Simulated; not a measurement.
A set of 12 reactions (substitution), with CCSD(T)/CBS values in kJ/mol:

```json
{"reaction": "`C=C([SiH3])NC` + `NBF` → `C=C([SiH3])NBF` + CH₃NH₂", "ΔE": "8.1"}
{"reaction": "`FCCF` + `CNBO` → `CNBOCF` + `CF`", "ΔE": "31.0"}
{"reaction": "`C[CH](C)[In]([CH](C)C)[CH](C)C` + `O[SiH](F)F` → `CC(C)O[SiH](F)F` + `C[CH](C)[InH][CH](C)C`", "ΔE": "38.2"}
{"reaction": "`C#CCCCl` + `OCF` → `FCOCCCl` + `C#C`", "ΔE": "54.9"}
{"reaction": "`CN=O` + `OCC=S` → `COCC=S` + `N=O`", "ΔE": "71.1"}
{"reaction": "`BC(B)[SiH3]` + HCl → `BC([SiH3])Cl` + BH₃", "ΔE": "118.4"}
{"reaction": "`N=C(N)[TeH]` + `O[SiH3]` → `N=C(N)O[SiH3]` + H₂Te", "ΔE": "4.1"}
{"reaction": "`[OH][Al]([SH])[CH2]F` + `CN[SiH3]` → `CN([SiH3])CF` + `[OH][AlH][SH]`", "ΔE": "-5.9"}
{"reaction": "`CCOC=O` + `[NH2][GeH3]` → `O=C[NH][GeH3]` + `CCO`", "ΔE": "-8.9"}
{"reaction": "`BN(CC)[SiH2]Cl` + `O=C1CCCN1` → `CN1CCCC1=O` + `BN(C)[SiH2]Cl`", "ΔE": "17.2"}
{"reaction": "`C[S][Hf]([F])([F])[F]` + `[Li][SH]` → `[Li][S]C` + `[F][Hf]([F])([F])[SH]`", "ΔE": "23.6"}
{"reaction": "`[SiH3]/N=C\\[SeH]` + `C=N` → `C=N/C=N/[SiH3]` + H₂Se", "ΔE": "-9.8"}
```

Computed with an electronic-structure code on PBE0-D4/def2-TZVP structures; ΔE is electronic, products minus reactants. CBS: MP2 limit from def2 TZ/QZ plus the TZ coupled-cluster correction, frozen cores. This one scheme is used for every species. Double bonds are as drawn, so ΔE can hold a change between cis and trans. DFT in def2-TZVPP. B3LYP here is the variant with VWN-RPA as its local correlation; programs differ in this. def2 core potentials past Kr. For Ge, Hf, In, Li, Se, Te outer-core shells are correlated without core-valence functions, which leaves a few kJ/mol of doubt a bond. Scalar relativity is left out up to krypton. Each species was taken in one conformer, which may not be the lowest. Close contacts that the SMILES don't draw, and that count in the energies: H···Hf 2.70 Å in `C[S][Hf]([F])([F])[F]`.

(1) Give the mean, mean absolute and largest difference (level minus CCSD(T)/CBS, kJ/mol) for: r2SCAN-D4, PBE0-D4, B3LYP-D4, ωB97X-V, ωB97M-V, B2PLYP, PBE, r2SCAN, B3LYP, HF/def2-TZVPP, MP2/def2-TZVPP, SCS-MP2/def2-TZVPP, HF/def2-QZVPP, HF/CBS(def2). (An estimate is asked.)

The largest T1 diagnostic in the set is 0.016, for `[F][Hf]([F])([F])[SH]` (customary mark 0.02).

CCSD(T)/CBS is a level of theory with its own doubt, and the functionals carry their triple-zeta basis error, so these figures describe this set and don't rank the functionals.

Answers

(1) Computed: 
```tsv
level	mean	mean absolute	largest
r2SCAN-D4	0.4	4.6	15.2
PBE0-D4	-0.2	4.9	-11.0
B3LYP-D4	-2.9	4.5	-15.3
ωB97X-V	-5.0	5.9	-18.8
ωB97M-V	-2.8	3.8	-14.7
B2PLYP	-1.8	3.2	-10.5
PBE	1.9	5.3	18.4
r2SCAN	0.4	4.7	16.2
B3LYP	-2.9	5.6	-19.8
HF/def2-TZVPP	-12.3	12.6	-40.8
MP2/def2-TZVPP	2.1	3.1	11.6
SCS-MP2/def2-TZVPP	-1.6	2.3	-6.8
HF/def2-QZVPP	-12.3	12.5	-41.3
HF/CBS(def2)	-12.3	12.5	-41.4
```

Wall-clock times of runs on species here (2 to 31 atoms): PBE0-D4/def2-TZVPP single point (48 runs), 0.2 to 7.5 s each on 2 to 11 threads, plus one NVIDIA H100 GPU for 5 of the runs; r2SCAN-D4/def2-TZVPP single point (48 runs), 0.6 to 9 s each on 2 to 11 threads, plus one NVIDIA H100 GPU for 5 of the runs; B97M-V/def2-TZVPP single point (38 runs), 0.7 to 19 s each on 2 to 11 threads, plus one NVIDIA H100 GPU for 3 of the runs; CCSD(T)/def2-QZVPP single point (12 runs), 0.95 s to 5.2 min each on 2 to 4 threads; PBE0-D4/def2-TZVP relaxation (48 runs), 0.65 to 92 s each on 2 to 11 threads, plus one NVIDIA H100 GPU for 6 of the runs; PBE0-D4/def2-TZVP vibrational analysis (35 runs), 1.5 s to 4.4 min each on 2 to 4 threads, plus one NVIDIA H100 GPU for one of the runs. They ran on various AMD EPYC, Arm Neoverse and Intel Xeon processors (where recorded). Some hosts and some GPUs were shared with other jobs. The program was a development build.
